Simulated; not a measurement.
Geometry optimisation, RKS BHLYP-D4/def2-SVPD.

Input file:

```yaml
crystal:
  periodic: [false, false, false]
  atoms:
    - { symbol: Al, position_ang: [0.025056, -0.565456, -0.450651] }
    - { symbol: F, position_ang: [-0.127825, -0.190559, 2.405305] }
    - { symbol: F, position_ang: [1.386519, 0.266694, -0.944231] }
    - { symbol: C, position_ang: [-1.713139, -0.031525, -1.101143] }
    - { symbol: H, position_ang: [-2.484339, -0.772576, -0.876534] }
    - { symbol: H, position_ang: [-2.027934, 0.91013, -0.640428] }
    - { symbol: H, position_ang: [-1.711567, 0.13422, -2.182221] }
    - { symbol: H, position_ang: [0.328997, -1.800322, 0.462358] }
    - { symbol: H, position_ang: [0.136932, -1.034105, 2.148045] }
basis:
  gaussian: { orbitals: def2-SVPD }
hamiltonian:
  xc: { name: BHLYP }
  dispersion: d4
relax:
  f_tol: 0.03
  max_steps: 50
```

Launched with:

```bash
$ dft run input.yaml --threads 4 --pin off --max-ram 5120MiB --backend cpu --events-out ev --progress --plain --runs-dir out
```

Where does it end, and by what steps?

It converged. After 26 steps the energy has fallen by 0.395 eV; H9 moved furthest, 1.15 Å. Joined: Al1–F2 (2.88 → 2.08 Å).

| step | energy less start (eV) | largest force component (eV/Å) | accepted |
| --- | --- | --- | --- |
| 0 | 0.0000 | 0.236 | yes |
| 1 | 0.0100 | 1.900 | no |
| 2 | -0.0201 | 0.412 | yes |
| 3 | -0.0419 | 0.767 | yes |
| 4 | -0.0906 | 0.892 | yes |
| 5 | -0.1668 | 0.955 | yes |
| 6 | -0.1356 | 1.194 | no |
| 7 | -0.2077 | 0.308 | yes |
| 8 | -0.2179 | 0.278 | yes |
| 9 | -0.2313 | 0.241 | yes |
| 10 | -0.2301 | 0.686 | no |
| 11 | -0.2367 | 0.083 | yes |
| 12 | -0.2424 | 0.105 | yes |
| 13 | -0.2472 | 0.054 | yes |
| 14 | -0.1230 | 2.512 | no |
| 15 | -0.2527 | 0.137 | yes |
| 16 | -0.2544 | 0.714 | yes |
| 17 | -0.2815 | 0.275 | yes |
| 18 | -0.3216 | 0.453 | yes |
| 19 | -0.3643 | 0.275 | yes |
| 20 | -0.3809 | 0.166 | yes |
| 21 | -0.3047 | 1.883 | no |
| 22 | -0.3867 | 0.321 | yes |
| 23 | -0.3913 | 0.154 | yes |
| 24 | -0.3940 | 0.081 | yes |
| 25 | -0.3944 | 0.036 | yes |
| 26 | -0.3945 | 0.007 | yes |

```xyz
9
Properties=species:S:1:pos:R:3
Al -0.092 -0.819 -0.222
F -0.299 -0.548 1.829
F 1.187 0.266 0.154
C -1.695 -0.040 -0.982
H -2.584 -0.629 -0.734
H -1.865 0.981 -0.629
H -1.641 0.001 -2.075
H 0.354 -2.317 -0.331
H 0.446 0.020 1.810
```

Whether the end is a true minimum wasn't checked by a vibrational analysis.

The run took 65 s on 4 threads of Intel(R) Xeon(R) Platinum 8259CL CPU @ 2.50GHz (Skylake/Cascade Lake) (shared host), peak memory 0.31 GiB.
